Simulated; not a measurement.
C2H5NZn, SMILES `[CH3][Zn][CH]=N`. The species carries charge 0 and has multiplicity 1. All single points use the PBE0-D4/def2-TZVP geometry. It is one conformer, not always the lowest.

```xyz
9

C    -0.966    0.030    1.755
Zn    0.138   -0.137    0.168
C     1.213   -0.268   -1.475
N     0.949    0.249   -2.610
H    -1.389   -0.937    2.038
H    -1.793    0.724    1.587
H    -0.380    0.402    2.599
H     2.154   -0.838   -1.465
H     0.073    0.774   -2.597
```

Task: What is the dipole moment at ωB97M-V/def2-TZVPP? (An estimate is asked.)

Result: the program gave: 2.42 D, with components (-0.98, -0.11, 2.21) D in this frame, pointing from negative to positive charge.

Task: And with PBE, r2SCAN, B3LYP? (Best estimate.)

Result: The calculation gave: PBE 2.15 D, r2SCAN 2.24 D, B3LYP 2.33 D.

Task: Give the Mulliken charges with ωB97M-V, r2SCAN, B3LYP in def2-TZVPP. (Estimate.)

Result: the program gave:
```csv
atom,ωB97M-V,r2SCAN,B3LYP
C1,-0.52,-0.37,-0.45
Zn2,0.31,0.26,0.27
C3,-0.10,0.01,-0.07
N4,-0.26,-0.32,-0.27
H5,0.12,0.07,0.10
H6,0.12,0.07,0.10
H7,0.12,0.07,0.10
H8,0.09,0.04,0.08
H9,0.12,0.16,0.14
```

B3LYP here is the variant with VWN-RPA as its local correlation; programs differ in this.

Wall-clock times of runs on this molecule (9 atoms): PBE0-D4/def2-TZVPP single point, 2.1 s; wB97M-V/def2-TZVPP single point, 7.5 s; PBE0-D4/def2-TZVP relaxation, 21 s. They ran on 4 threads of Arm Neoverse V2. The hosts were shared with other jobs. The program was a development build.
